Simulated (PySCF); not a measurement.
C3H9SeSi, charge -1, singlet, geometry from GFN2-xTB (a state made from the parent by changing its charge); HF/3-21G in PySCF.

PySCF was given this input:
```python
from pyscf import gto, scf

mol = gto.M(
    atom='''
C    -0.77180922    1.32235238   -1.69682525
Si   -0.17134607   -0.17478338   -0.66996547
C     1.29729899   -0.92123172   -1.64069152
C    -1.57418854   -1.47085701   -0.76290977
Se    0.35722148    0.36438758    1.39674088
H    -1.02854891    1.03855189   -2.71440019
H    -1.64817593    1.76962183   -1.23853508
H    -0.00077427    2.08494746   -1.74212742
H     1.66046526   -1.81801787   -1.14877354
H     1.01906987   -1.18173069   -2.65884947
H     2.12079845   -0.21552517   -1.68457037
H    -1.82259483   -1.72564766   -1.79018422
H    -2.47090046   -1.09441245   -0.28093915
H    -1.28383199   -2.38157951   -0.24873466
''',
    basis='3-21g',
    charge=-1,
    verbose=4,
)

mf = scf.RHF(mol)
mf.kernel()
```

The log (banner, timings and long lists left out):

```
PySCF version 2.14.0

[INPUT] verbose = 4
[INPUT] num. atoms = 14
[INPUT] num. electrons = 76
[INPUT] charge = -1
[INPUT] spin (= nelec alpha-beta = 2S) = 0
[INPUT] symmetry False subgroup None
[INPUT] Mole.unit = angstrom
[INPUT] Symbol           X                Y                Z      unit          X                Y                Z       unit  Magmom
[INPUT]  1 C     -0.771809220000   1.322352380000  -1.696825250000 AA   -1.458508046214   2.498883838367  -3.206535003747 Bohr   0.0
[INPUT]  2 Si    -0.171346070000  -0.174783380000  -0.669965470000 AA   -0.323797144821  -0.330292719326  -1.266051251216 Bohr   0.0
[INPUT]  3 C      1.297298990000  -0.921231720000  -1.640691520000 AA    2.451539792775  -1.740875648062  -3.100457627696 Bohr   0.0
[INPUT]  4 C     -1.574188540000  -1.470857010000  -0.762909770000 AA   -2.974785209029  -2.779516917297  -1.441690523055 Bohr   0.0
[INPUT]  5 Se     0.357221480000   0.364387580000   1.396740880000 AA    0.675050763012   0.688592729393   2.639457730184 Bohr   0.0
[INPUT]  6 H     -1.028548910000   1.038551890000  -2.714400190000 AA   -1.943675745620   1.962578638249  -5.129472951567 Bohr   0.0
[INPUT]  7 H     -1.648175930000   1.769621830000  -1.238535080000 AA   -3.114601112800   3.344100602752  -2.340492096866 Bohr   0.0
[INPUT]  8 H     -0.000774270000   2.084947460000  -1.742127420000 AA   -0.001463158246   3.939979683508  -3.292143697895 Bohr   0.0
[INPUT]  9 H      1.660465260000  -1.818017870000  -1.148773540000 AA    3.137824580755  -3.435555863865  -2.170867369747 Bohr   0.0
[INPUT] 10 H      1.019069870000  -1.181730690000  -2.658849470000 AA    1.925762956096  -2.233147357093  -5.024497304745 Bohr   0.0
[INPUT] 11 H      2.120798450000  -0.215525170000  -1.684570370000 AA    4.007728235902  -0.407283544250  -3.183376636857 Bohr   0.0
[INPUT] 12 H     -1.822594830000  -1.725647660000  -1.790184220000 AA   -3.444205064748  -3.261001464897  -3.382957888318 Bohr   0.0
[INPUT] 13 H     -2.470900460000  -1.094412450000  -0.280939150000 AA   -4.669325150462  -2.068139797814  -0.530898051168 Bohr   0.0
[INPUT] 14 H     -1.283831990000  -2.381579510000  -0.248734660000 AA   -2.426090851055  -4.500533017776  -0.470040385087 Bohr   0.0

nuclear repulsion = 415.439229828143
number of shells = 50
number of NR pGTOs = 153
number of NR cGTOs = 80
basis = 3-21g
ecp = {}

******** <class 'pyscf.scf.hf.RHF'> ********
method = RHF
initial guess = minao
damping factor = 0
level_shift factor = 0
DIIS = <class 'pyscf.scf.diis.CDIIS'>
diis_start_cycle = 1
diis_space = 8
diis_damp = 0
SCF conv_tol = 1e-09
SCF conv_tol_grad = None
SCF max_cycles = 50
direct_scf = True
direct_scf_tol = 1e-13
Set gradient conv threshold to 3.16228e-05
Initial guess from minao.
init E= -2791.85264099305
  HOMO = -0.295521861235948  LUMO = 0.102192927357062  gap/eV = 10.82237
cycle= 1 E= -2794.07452648402  delta_E= -2.22  |g|= 0.471  |ddm|= 3.19
  HOMO = 0.00124972221699791  LUMO = 0.373384028854527  gap/eV = 10.12629
cycle= 2 E= -2794.15691594685  delta_E= -0.0824  |g|= 0.148  |ddm|=  1.3
  HOMO = -0.0867655799170829  LUMO = 0.397755971700291  gap/eV = 13.18450
cycle= 3 E= -2794.16488646208  delta_E= -0.00797  |g|= 0.0339  |ddm|= 0.367
  HOMO = -0.0877032873436501  LUMO = 0.394862291301239  gap/eV = 13.13128
cycle= 4 E= -2794.16542220141  delta_E= -0.000536  |g|= 0.00901  |ddm|= 0.0884
  HOMO = -0.0866095713649228  LUMO = 0.396440036934421  gap/eV = 13.14445
cycle= 5 E= -2794.16545893208  delta_E= -3.67e-05  |g|= 0.00199  |ddm|= 0.0201
  HOMO = -0.0866244021520659  LUMO = 0.396312842070589  gap/eV = 13.14139
cycle= 6 E= -2794.16546235858  delta_E= -3.43e-06  |g|= 0.000654  |ddm|= 0.00835
  HOMO = -0.0867791508130919  LUMO = 0.396337436804168  gap/eV = 13.14627
cycle= 7 E= -2794.16546276002  delta_E= -4.01e-07  |g|= 0.000178  |ddm|= 0.00293
  HOMO = -0.0868049279682168  LUMO = 0.396355263729204  gap/eV = 13.14746
cycle= 8 E= -2794.16546279631  delta_E= -3.63e-08  |g|= 2.23e-05  |ddm|= 0.00118
  HOMO = -0.0868002104077266  LUMO = 0.396354969131721  gap/eV = 13.14732
cycle= 9 E= -2794.1654627968  delta_E= -4.84e-10  |g|= 3.41e-06  |ddm|= 0.000134
  HOMO = -0.0868000430092634  LUMO = 0.396354855788631  gap/eV = 13.14731
Extra cycle  E= -2794.16546279681  delta_E= -1.09e-11  |g|= 1.27e-06  |ddm|= 1.27e-05
converged SCF energy = -2794.16546279681
```
